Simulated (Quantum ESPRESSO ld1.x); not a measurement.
Problem. These are the eigenvalues of the occupied orbitals of an atom or ion with whole-number occupations (hartree). All-electron calculation, non-relativistic Kohn-Sham, LDA (Slater exchange, VWN5 correlation), spin-unpolarised, spherical densities, point nucleus. Program: ld1.x of Quantum ESPRESSO 7.5.

1s: -3291.5579
2s: -569.9851
2p: -550.6808
3s: -146.1090
3p: -136.7632
3d: -119.2606
4s: -40.8920
4p: -36.6785
4d: -28.8426
4f: -18.0768
5s: -14.0978
5p: -12.4983
5d: -9.7021

Which element is it, and in what charge state? The configuration may be excited.

Solution. Z = 87, francium, charge +13: Fr13+ in [Xe] 4f14 5d6. The list shows which subshells hold electrons but not how many an open one holds; the 1s level, -3291.6 hartree, gives Z - s = 81.1 by -(Z - s)^2/2, which with screening narrows Z to a few neighbours, and the depths of the outer levels then fix element, charge and occupations together.

Timing: the run behind this took 1.1 s of wall time on one thread (processor not recorded).
